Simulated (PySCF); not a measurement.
Point-charge models of OsCp(CO)2(PH2) (`[O+]#[C-]->[Os+]1234([PH2])(<-[C-]#[O+])<-[cH]5[cH]->1[cH]->2[cH-]->3[cH]->45`) against its computed dipole.

Coordinates (PBE0-D3(BJ)/def2-SVP, Å) and charges (e) from the PBE0/pcSseg-1 (def2-TZVP on Os) density (PySCF):

| atom | x | y | z | Mulliken | ESP-fitted |
| --- | --- | --- | --- | --- | --- |
| Os1 | 0.123 | 0.150 | -0.437 | -0.1615 | -0.0874 |
| C2 | 0.719 | -0.605 | 1.649 | -0.1246 | +0.0832 |
| C3 | -0.677 | -0.825 | 1.497 | -0.0628 | -0.2158 |
| C4 | -1.321 | 0.432 | 1.325 | -0.1303 | -0.0781 |
| C5 | -0.307 | 1.446 | 1.381 | -0.1101 | -0.0906 |
| C6 | 0.949 | 0.811 | 1.583 | -0.1203 | -0.3069 |
| H7 | 1.473 | -1.372 | 1.813 | +0.1226 | +0.1393 |
| H8 | -1.170 | -1.796 | 1.472 | +0.1337 | +0.1974 |
| H9 | -2.390 | 0.593 | 1.202 | +0.1236 | +0.1734 |
| H10 | -0.472 | 2.520 | 1.300 | +0.1248 | +0.1632 |
| H11 | 1.910 | 1.310 | 1.690 | +0.1229 | +0.2078 |
| C12 | 1.673 | -0.163 | -1.436 | +0.3537 | +0.2077 |
| O13 | 2.642 | -0.366 | -2.021 | -0.2600 | -0.2214 |
| C14 | -0.500 | 1.292 | -1.785 | +0.3382 | +0.2846 |
| O15 | -0.895 | 2.015 | -2.586 | -0.2579 | -0.2412 |
| P16 | -0.939 | -1.709 | -1.625 | -0.1531 | -0.4389 |
| H17 | -1.066 | -1.203 | -2.958 | +0.0316 | +0.1155 |
| H18 | 0.192 | -2.512 | -1.986 | +0.0297 | +0.1085 |

Compute μ = Σ q r for each scheme (1 e·Å = 4.803 D) and compare with the dipole of the full density.

The full density gives (0.33, 1.07, 4.23) D, 4.37 D in size; dipole vectors point from the negative to the positive end.

```
    scheme    μx    μy    μz  size (D)  share of the full size (%)  angle to the full dipole (°)
  Mulliken  0.06  0.16  1.78      1.79                          41                             9
ESP-fitted  0.29  1.00  4.20      4.32                          99                             1
```

Which set comes closest?

Length of the difference vector: ESP-fitted 0.09 D, Mulliken 2.63 D. Closest: ESP-fitted. ESP charges are fitted to the potential around the molecule, whose slowest-falling term is the dipole's. 

With the origin at the mean of the coordinates, (-0.003, 0.001, 0.004) Å, which are the largest single terms, by size, of the ESP-fitted dipole along the direction of the full one?

P16 +4.35, C6 -2.65, O15 +2.41, H11 +2.09, C14 -1.98 D; all 18 atoms together +4.32 D. The single terms depend on the origin, their sum doesn't.

Give the size of the full dipole in other units.

4.37 D = 1.721 au = 0.911 e·Å = 14.59 × 10⁻³⁰ C·m.

Isolated species at its PBE0-D3(BJ)/def2-SVP geometry, gas phase. Atoms past krypton carry effective core potentials; spin–orbit coupling is left out.

These values come from a run that also computed NMR shieldings. Hardware: one thread, Intel Xeon at 2.50 GHz (x86_64), shared host with 64 logical CPUs at a one-minute load of 58. Cost: 3.5 min of wall time (with the writing of density and orbital grids), 1.4 GiB resident at most.
